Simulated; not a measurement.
# A rate constant, worked out

An elementary step of AlNH₆O₃, closed shell (AlH₃O₃ ([OH][Al]([OH])[OH]) + NH₃ → AlNH₄O₂ ([NH2][Al]([OH])[OH]) + H₂O (still joined by a long Al–O bond); Al–O, H–N broken or loosened, Al–N, O–H formed or tightened). The start structure is the complex of the reactants, bound by 1.31 eV, and the electronic barrier above it is 1.162 eV by CCSD(T) at an estimated basis limit (MP2 extrapolated from triple and quadruple zeta, plus CCSD(T) − MP2 in triple zeta). Basis: def2-TZVPP and def2-QZVPP; cores frozen in the correlated methods. Extrapolation: Hartree–Fock as exp(−7.88 √X), correlation as X^−2.97. Harmonic wavenumbers at PBE0-D4/def2-TZVP, in cm⁻¹:

Start: 91, 92, 92, 205, 206, 251, 252, 257, 299, 474, 627, 627, 632, 666, 666, 702, 865, 865, 1211, 1652, 1652, 3492, 3616, 3616, 3971, 3972, 3973.

Saddle: 747i, 146, 182, 200, 211, 261, 279, 366, 456, 550, 600, 625, 648, 682, 698, 738, 818, 846, 903, 1520, 1572, 1961, 3570, 3658, 3889, 3978, 3984.

Q: Work out the transition-state-theory rate constant at 500 K from these numbers alone (harmonic vibrations; rotation, path degeneracy and anharmonicity left out), and the Wigner tunnelling factor. Use 1 cm⁻¹ = 1.2398 × 10⁻⁴ eV and k_B = 8.617 × 10⁻⁵ eV/K.

A: Zero-point energies, half the sums: start 35024/2 cm⁻¹ = 2.1712 eV; saddle, real modes only, 33341/2 cm⁻¹ = 2.0669 eV.
Barrier with zero-point energy: 1.162 + 2.0669 − 2.1712 = 1.0577 eV.
k_BT = 0.04309 eV, so the barrier is 24.55 k_BT.
Vibrational partition functions from the zero-point level, ln q = −Σ ln(1 − exp(−hν/k_BT)): start 10.038, saddle 7.050.
k = (k_BT/h) exp(ln q‡ − ln q) exp(−E0/k_BT), with log₁₀(k_BT/h in s⁻¹) = 13.02: log₁₀ k = 13.02 + (-2.988 − 24.55)/2.3026 = 1.06, so k ≈ 1 × 10^(1) s⁻¹.
Wigner factor: 1 + (hν‡/k_BT)²/24 = 1 + (2.15)²/24 = 1.19. A change of 1 kcal/mol (0.043 eV) in the barrier would change k by a factor of 2.7 at this temperature.

The T1 diagnostic stays at or below 0.012.

Labels in which every atom is bracketed show which atoms are joined, not bond orders.

For scale, one of the runs: CCSD(T)/def2-TZVPP, 250 basis functions, launched by `dft run in.yaml --threads 8 --pin off --events-out ev --progress --plain --max-ram 19148MiB`. Hardware: 8 CPU threads of an Arm Neoverse V2, shared host. Wall time 93 s; peak host memory 5.6 GiB.
